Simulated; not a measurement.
Values are calculated unless marked as measured or tabulated.
All-electron atom: the thulium ion Tm28+ in [Kr] 4d5.

Level of theory: non-relativistic Kohn-Sham, LDA (Slater exchange, Perdew-Wang correlation), spin-unpolarised, spherical densities, point nucleus; relativity is left out, which matters for an element this heavy (a radial shooting solver on a logarithmic mesh with Libxc functionals).

Energy parts (hartree):
part                       energy
total                 -12552.9005
kinetic                12549.2949
electron-nucleus      -28291.1210
Hartree                 3414.8187
exchange-correlation    -225.8931

Orbitals (lengths in bohr, moments of r in powers of bohr):
[
 {"orbital": "1s", "occ.": "2", "eigenvalue (hartree)": "-2058.915", "<r^4>": "1.052e-06", "<r^2>": "0.0006458"},
 {"orbital": "2s", "occ.": "2", "eigenvalue (hartree)": "-363.7025", "<r^4>": "0.0001741", "<r^2>": "0.01018"},
 {"orbital": "2p", "occ.": "6", "eigenvalue (hartree)": "-349.1407", "<r^4>": "0.0001102", "<r^2>": "0.007544"},
 {"orbital": "3s", "occ.": "2", "eigenvalue (hartree)": "-108.8414", "<r^4>": "0.006037", "<r^2>": "0.06381"},
 {"orbital": "3p", "occ.": "6", "eigenvalue (hartree)": "-102.2748", "<r^4>": "0.005418", "<r^2>": "0.05920"},
 {"orbital": "3d", "occ.": "10", "eigenvalue (hartree)": "-90.07546", "<r^4>": "0.003733", "<r^2>": "0.04639"},
 {"orbital": "4s", "occ.": "2", "eigenvalue (hartree)": "-45.79394", "<r^4>": "0.1002", "<r^2>": "0.2684"},
 {"orbital": "4p", "occ.": "6", "eigenvalue (hartree)": "-43.02180", "<r^4>": "0.1033", "<r^2>": "0.2703"},
 {"orbital": "4d", "occ.": "5", "eigenvalue (hartree)": "-38.05890", "<r^4>": "0.1057", "<r^2>": "0.2680"},
 {"orbital": "5s", "occ.": "0", "eigenvalue (hartree)": "-24.94587", "<r^4>": "0.9148", "<r^2>": "0.8273"},
 {"orbital": "5p", "occ.": "0", "eigenvalue (hartree)": "-23.67670", "<r^4>": "0.9878", "<r^2>": "0.8564"}
]

The highest occupied level is 4d at -1035.6 eV. The density falls to 0.001 e/bohr^3 at r = 1.28 bohr. Virial ratio -V/T = 2.00029. The electron density at the nucleus is 2.343e+05 e/bohr^3. For comparison, the ionisation energy in NIST's Atomic Spectra Database is 1050 eV (theoretical). In exact Kohn-Sham theory the highest level is minus the ionisation energy, but local and semilocal functionals leave it too shallow, through self-interaction and a potential that decays too fast; potentials with the right tail come closer. Summed over all electrons, <r^2> = 4.513 bohr^2, which gives a Langevin (diamagnetic) susceptibility term of -3.57 x 10^-6 cm^3/mol.

Beside tabulated values, note that spin-unpolarised runs miss the spin-polarisation part of the exchange energy of open shells.

Timing: the calculation behind this needed 0.1 s of wall time on one thread (processor not recorded).
